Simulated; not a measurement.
Species: U0.5+. Configuration: [Rn] 5f2.5 6d1 7s2 (fractional occupations, a model configuration).

All-electron calculation, Dirac Kohn-Sham, LDA (Slater exchange, Perdew-Wang correlation), spin-unpolarised, spherical densities, point nucleus; open shells are shared between the two j in proportion to 2j + 1. Program: a radial shooting solver on a logarithmic mesh with Libxc functionals.

Energy parts (hartree):
| part | energy |
|---|---|
| total | -28068.6610 |
| kinetic | 34438.3083 |
| electron-nucleus | -72496.3849 |
| Hartree | 10453.6400 |
| exchange-correlation | -464.2244 |

Orbitals (lengths in bohr, moments of r in powers of bohr; <r^-3> diverges for s and p1/2; r(max) is where P^2 peaks; r(90%) holds 90 % of the orbital's charge):
orbital     occ.  eigenvalue (hartree)    r(max)   <1/r>  r(90%)  <r^-3>  small-component weight
1s1/2          2             -4253.927  0.008117   123.0  0.0253       -                1.28e-01
2s1/2          2             -794.6581   0.04855   31.06  0.0894       -                3.00e-02
2p1/2          2             -766.2806   0.03464   30.95  0.0775       -                3.02e-02
2p3/2          4             -625.6835   0.04359   22.78  0.0911   35310                2.55e-02
3s1/2          2             -200.7294    0.1370   11.29   0.217       -                1.03e-02
3p1/2          2             -187.8427    0.1269   11.19   0.209       -                1.03e-02
3p3/2          4             -155.4513    0.1447   9.026   0.235    8753                8.89e-03
3d3/2          4             -135.0452    0.1112   8.932   0.210    1559                8.78e-03
3d5/2          6             -128.4726    0.1159   8.496   0.217    1199                8.44e-03
4s1/2          2             -51.26594    0.3050   4.840   0.459       -                3.74e-03
4p1/2          2             -45.46915    0.3009   4.727   0.462       -                3.64e-03
4p3/2          4             -37.01461    0.3356   3.980   0.513    2308                3.10e-03
4d3/2          4             -27.78221    0.3233   3.802   0.522   385.6                2.90e-03
4d5/2          6             -26.22801    0.3332   3.648   0.537   288.7                2.77e-03
4f5/2          6             -14.08462    0.2831   3.382   0.546   71.18                2.43e-03
4f7/2          8             -13.67967    0.2875   3.325   0.554   66.62                2.38e-03
5s1/2          2             -11.56513    0.6337   2.150   0.942       -                1.21e-03
5p1/2          2              -9.31220    0.6521   2.037   0.989       -                1.11e-03
5p3/2          4              -7.29846    0.7245   1.760    1.10   547.6                9.28e-04
5d3/2          4              -4.00561    0.7837   1.537    1.26   75.43                7.36e-04
5d5/2          6              -3.70692    0.8076   1.480    1.30   55.68                6.96e-04
6s1/2          2              -1.93958     1.345  0.9120    2.08       -                2.98e-04
6p1/2          2              -1.28103     1.466  0.8085    2.35       -                2.39e-04
6p3/2          4              -0.94187     1.659  0.6925    2.70   88.54                1.84e-04
5f5/2    1.07143              -0.32586     1.047  0.9463    2.29   6.041                3.09e-04
5f7/2    1.42857              -0.29345     1.067  0.9209    2.37   5.489                2.95e-04
7s1/2          2              -0.27110     3.318  0.3336    5.44       -                4.42e-05
6d3/2        0.4              -0.23358     2.263  0.4497    4.39   5.919                7.68e-05
6d5/2        0.6              -0.21095     2.372  0.4259    4.63   4.127                6.88e-05

The highest occupied level is 6d5/2 at -5.740 eV. The density falls to 0.001 e/bohr^3 at r = 5.16 bohr. Summed over all electrons, <r^2> = 93.68 bohr^2, which gives a Langevin (diamagnetic) susceptibility term of -74.2 x 10^-6 cm^3/mol.

Run time: the run behind this needed 0.23 s of wall time on one thread (processor not recorded).
